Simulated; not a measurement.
Pa72+, 19 electrons, occupied as [Ar] 3d1 (the NIST ground configuration). All-electron calculation, scalar-relativistic Kohn-Sham, r2SCAN, spin-polarised, spherical densities, finite nucleus; open shells are filled with parallel spins first (spin-orbit coupling, left out, can overturn this in heavy ions); meta-GGA in the generalised Kohn-Sham scheme; Fermi nuclear charge, rms radius 5.6995 fm. Program: a radial shooting solver on a logarithmic mesh with Libxc functionals.

Unscreened Slater integrals over Kohn-Sham orbitals (cm^-1). They are taken over the spin-up orbitals.

\begin{tabular}{lr}
integral & value \\ \hline
F0(3d,3d) & 1543700 \\
F2(3d,3d) & 800630 \\
F4(3d,3d) & 518640 \\
F0(3d,3p) & 1433700 \\
F2(3d,3p) & 686900 \\
G1(3d,3p) & 724790 \\
G3(3d,3p) & 488470 \\
F0(3d,3s) & 1441900 \\
G2(3d,3s) & 588660 \\
F0(3d,2p) & 1947600 \\
F2(3d,2p) & 597860 \\
G1(3d,2p) & 568630 \\
G3(3d,2p) & 327480 \\
F0(3p,3p) & 1372200 \\
F2(3p,3p) & 682550 \\
F0(3p,3s) & 1376000 \\
G1(3p,3s) & 895200 \\
F0(3p,2p) & 1819500 \\
F2(3p,2p) & 469780 \\
G0(3p,2p) & 190650 \\
G2(3p,2p) & 210680 \\
F0(3s,3s) & 1383100 \\
F0(3s,2p) & 1804700 \\
G1(3s,2p) & 191860 \\
F0(2p,2p) & 3732300 \\
F2(2p,2p) & 1754300 \\
\end{tabular}

Derived for the open shells (J is the average intra-shell exchange parameter used in DFT+U). 3d: Racah B = F2/49 - 5 F4/441 = 10460 cm^-1, C = 35 F4/441 = 41160 cm^-1, C/B = 3.94, F4/F2 = 0.648, J = (F2 + F4)/14 = 94230 cm^-1.

Time and hardware: the calculation behind this took 0.12 s (wall time) on one thread (processor not recorded).
